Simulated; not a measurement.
The polonium ion Po4+, 80 electrons, occupied as [Hg]. Method: scalar-relativistic Kohn-Sham, SCAN, spin-polarised, spherical densities, finite nucleus; meta-GGA in the generalised Kohn-Sham scheme; Fermi nuclear charge, rms radius 5.5628 fm; computed with a radial shooting solver on a logarithmic mesh with Libxc functionals.

Local quantities along the radius. ELF = 1/(1 + alpha^2) is the electron localisation function; alpha = (tau - tau_W)/tau_unif compares the Pauli kinetic energy density with that of the uniform gas (summed over spins); s = |grad rho|/(2 (3 pi^2)^(1/3) rho^(4/3)) is the reduced gradient. tau is taken from the large components.

r (bohr),ELF,alpha,s
0.0008021,1.000,0.02091,1.025
0.001078,0.999,0.02273,0.8803
0.00145,0.999,0.02553,0.7729
0.001965,0.999,0.03001,0.6950
0.002642,0.999,0.03706,0.6463
0.003552,0.998,0.04894,0.6213
0.004775,0.995,0.07037,0.6191
0.00642,0.987,0.1126,0.6393
0.008632,0.960,0.2042,0.6803
0.0116,0.851,0.4186,0.7269
0.01573,0.555,0.8961,0.7145
0.02115,0.340,1.394,0.5384
0.02843,0.434,1.143,0.3165
0.03822,0.682,0.6833,0.2967
0.05139,0.728,0.6120,0.4103
0.06909,0.478,1.045,0.4723
0.09289,0.372,1.300,0.2702
0.1259,0.661,0.7169,0.2429
0.1693,0.637,0.7544,0.4432
0.2276,0.291,1.560,0.3526
0.306,0.592,0.8308,0.1653
0.4113,0.699,0.6567,0.3976
0.553,0.378,1.282,0.5700
0.7435,0.439,1.131,0.3562
1.008,0.678,0.6892,0.4814
1.355,0.507,0.9863,0.7601
1.822,0.379,1.281,1.120
2.449,0.346,1.375,2.095
3.293,0.199,2.004,5.500
4.427,0.029,5.744,21.13

On this mesh the ELF has minima near r = 0.021, 0.080, 0.23, 0.64 bohr, which separate the shells, and maxima near 0.044 (0.74), 0.15 (0.71), 0.36 (0.71), 1.0 (0.68).

Self-consistent cycle (total energy in hartree, residual of the potential): 1: -22144.79637, 2e+01; 2: -22176.22722, 1e+01; 3: -22185.33607, 1e+00; 4: -22185.56329, 7e-01; 5: -22185.63799, 1e-01; 6: -22185.65239, 2e-02; 7: -22185.65714, 3e-03; 8: -22185.65705, 7e-04; 9: -22185.65702, 9e-05; 10: -22185.65702, 3e-05; 11: -22185.65702, 4e-06.

Timing: the run behind this took 0.37 s of wall time on one thread of Arm Neoverse N1. The host was shared with other jobs.
